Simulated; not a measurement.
Problem. These are the eigenvalues of the occupied orbitals of an atom or ion with whole-number occupations (eV). All-electron calculation, scalar-relativistic Kohn-Sham, Slater X-alpha with alpha = 0.674, spin-polarised, spherical densities, finite nucleus; Fermi nuclear charge, rms radius of each element as measured or else 0.836 A^(1/3) + 0.57 fm. Program: a radial shooting solver on a logarithmic mesh with Libxc functionals.

| orbital | eigenvalue |
|---|---|
| 1s up | -131978.5 |
| 1s down | -131978.5 |
| 2s up | -25198.29 |
| 2s down | -25198.25 |
| 2p up | -20544.06 |
| 2p down | -20544.02 |
| 3s up | -6472.986 |
| 3s down | -6472.384 |
| 3p up | -5196.702 |
| 3p down | -5196.074 |
| 3d up | -4174.118 |
| 3d down | -4173.608 |
| 4s up | -1701.644 |
| 4s down | -1701.191 |
| 4p up | -1285.397 |
| 4p down | -1284.972 |
| 4d up | -896.6365 |
| 4d down | -896.1671 |
| 4f up | -495.7898 |
| 4f down | -495.1396 |
| 5s up | -390.8532 |
| 5s down | -388.7775 |
| 5p up | -258.5526 |
| 5p down | -255.9497 |
| 5d up | -127.8384 |
| 5d down | -124.7825 |
| 6s up | -61.0339 |
| 6s down | -58.0480 |
| 6p up | -30.2318 |
| 6p down | -27.8483 |
| 5f up | -10.2307 |
| 7s up | -9.3023 |
| 5f down | -7.1646 |

Which element is it, and in what charge state? The configuration may be excited. Open shells, if any, are filled with parallel spins first.

Solution. Z = 97, berkelium, charge +1: Bk+ in [Rn] 5f9 7s1. The list shows which subshells hold electrons but not how many an open one holds; the 1s level, -4850.1 hartree, gives Z - s = 98.5 by -(Z - s)^2/2, which with screening and relativity narrows Z to a few neighbours, and the depths of the outer levels then fix element, charge and occupations together.

Time and hardware: the calculation behind this took 0.29 s of wall time on one thread (processor not recorded).
